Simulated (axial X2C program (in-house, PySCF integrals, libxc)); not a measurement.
# A run on LiRf without results

A two-component calculation with an axial X2C code built on PySCF integrals.

Input and command:
```json
{"zs": [104, 3], "q": 0, "bas": ["dyall-acv3z", "dyall-acv3z"], "r0": 2.9, "eom": "ip", "rq": -1, "thr": -2.0, "nmax": 95, "grid": [1, 0.96, 1.045, 0.92, 1.09, 1.15]}
```
```bash
python soeom.py task.json out
```

Keys: zs atomic numbers; q charge; bas basis sets; r0 starting distance in Å; eom kind of EOM run; rq charge at which the geometry is sought; thr threshold in hartree for freezing inner shells (an s shell follows its p shell); nmax most natural virtual spinors; grid distances as factors.

Outcome:

The PBE0 distance search ended without bracketing a minimum (an unconverged step or the end of its range); this says nothing on whether the molecule is bound.
